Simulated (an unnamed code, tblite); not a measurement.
Spin states of [Ni(NCMe)(NH3)5]2+ (C2H18N6Ni²⁺), formally d⁸, each relaxed with PBE-D4/def2-SVP in the unnamed code. Electronic energies in the gas phase.

The xTB rows come from tblite. In the singlet geometry the species has come apart into loosely held pieces.

Singlet geometry:

```
atom    x (Å)    y (Å)    z (Å)
 Ni1  -0.6549  -0.2031  -0.0884
  N2   2.9698   1.0567   0.7071
  C3   4.0772   1.4063   0.8630
  C4   5.4453   1.8395   1.0537
  H5   5.7226   2.5757   0.2712
  H6   6.1299   0.9694   0.9824
  H7   5.5640   2.3119   2.0500
  N8  -4.3690  -1.5669  -1.0592
  H9  -5.0310  -0.8523  -1.4044
 H10  -4.8336  -1.9356  -0.2130
 H11  -4.4511  -2.3287  -1.7526
 N12   0.1674   1.5491  -0.0337
 H13   0.0853   2.0893  -0.9105
 H14   1.1950   1.5010   0.1742
 H15  -0.2377   2.1509   0.7046
 N16  -1.4892  -1.9496  -0.1477
 H17  -1.4807  -2.4557   0.7531
 H18  -1.0342  -2.5823  -0.8290
 H19  -2.4987  -1.8847  -0.4386
 N20   0.8111  -0.9127   0.9585
 H21   1.6690  -0.3093   0.9040
 H22   1.1179  -1.8592   0.6807
 H23   0.5802  -0.9779   1.9653
 N24  -2.1311   0.4942  -1.1316
 H25  -1.8794   0.6324  -2.1261
 H26  -2.4908   1.4060  -0.8045
 H27  -2.9534  -0.1646  -1.1284
```

Triplet geometry:

```xyz
27

Ni   -0.095   -0.198   -0.563
N     0.268    0.466    1.353
C     0.445    0.852    2.445
C     0.663    1.328    3.795
H    -0.286    1.303    4.368
H     1.041    2.371    3.777
H     1.409    0.689    4.312
N    -0.507   -0.871   -2.562
H    -1.029   -1.760   -2.614
H     0.333   -1.035   -3.138
H    -1.071   -0.210   -3.120
N    -0.236   -2.221    0.180
H    -1.136   -2.702    0.025
H    -0.104   -2.239    1.204
H     0.470   -2.880   -0.184
N     0.084    1.831   -1.280
H     0.629    1.962   -2.148
H     0.556    2.426   -0.581
H    -0.808    2.315   -1.467
N     2.031   -0.477   -0.832
H     2.497   -0.541    0.087
H     2.521    0.296   -1.310
H     2.336   -1.323   -1.339
N    -2.199    0.103   -0.180
H    -2.383    1.034    0.226
H    -2.577   -0.551    0.523
H    -2.852    0.031   -0.977
```

Run but left out: HF/STO-3G, HF/def2-TZVP (singlet: restricted singlet, unstable in another Hartree–Fock run and untested here); HF/def2-SVP, MP2/def2-SVP (singlet: restricted singlet, unstable towards broken spin symmetry).

Only these spin states were relaxed. The singlet has fallen apart into loose fragments. The triplet has other bonds than the singlet, so the gap mixes isomer and spin.

Task: Estimate which spin state lies lowest at each of these levels, and by how much: GFN1-xTB; GFN2-xTB; PBE-D4/def2-TZVP; r2SCAN-D4/def2-TZVP; PBE0-D4/def2-TZVP; r2SCAN0-D4/def2-TZVP.

Result: 
```
               level  triplet − singlet (kcal/mol)  lowest of these                                  remarks
            GFN1-xTB                          -7.4          triplet                                        –
            GFN2-xTB                          -8.9          triplet                                        –
    PBE-D4/def2-TZVP                           1.6          singlet  restricted SCF unstable in HF (singlet)
 r2SCAN-D4/def2-TZVP                         -16.1          triplet  restricted SCF unstable in HF (singlet)
   PBE0-D4/def2-TZVP                         -17.0          triplet  restricted SCF unstable in HF (singlet)
r2SCAN0-D4/def2-TZVP                         -31.3          triplet  restricted SCF unstable in HF (singlet)
```

Change of the triplet − singlet gap on mixing in exact exchange, in kcal/mol: PBE to PBE0 (25 % exact exchange) -18.7; r2SCAN to r2SCAN0 (25 % exact exchange) -15.2. The xTB methods have no spin-polarisation term.

| state | donor atoms | mean metal–ligand distance (Å) | range (Å) | Mulliken spin on the metal (PBE0) |
| --- | --- | --- | --- | --- |
| singlet | 4 | 1.937 | 1.94–1.94 | 0 |
| triplet | 6 | 2.142 | 2.06–2.16 | 1.67 |

⟨S²⟩ at PBE0-D4/def2-TZVP: singlet 0.00 (pure 0.00), triplet 2.00 (pure 2.00).

Wall times with 27 atoms in the input: PBE-D4/def2-TZVP single point in the unnamed code (2 runs), 9 to 16 s each on 4 threads; r2SCAN-D4/def2-TZVP single point in the unnamed code (2 runs), 17 to 33 s each on 4 threads; PBE0-D4/def2-TZVP single point in the unnamed code (2 runs), 21 to 62 s each on 4 threads; r2SCAN0-D4/def2-TZVP single point in the unnamed code (2 runs), 28 to 97 s each on 4 threads; PBE-D4/def2-SVP relaxation in the unnamed code (2 runs), 32 s to 2.6 min each on 4 threads. They ran on Arm Neoverse V1. The times give a sense of scale, and aren't a controlled comparison. The hosts were shared, so the times are rough. The unnamed code was a development build.
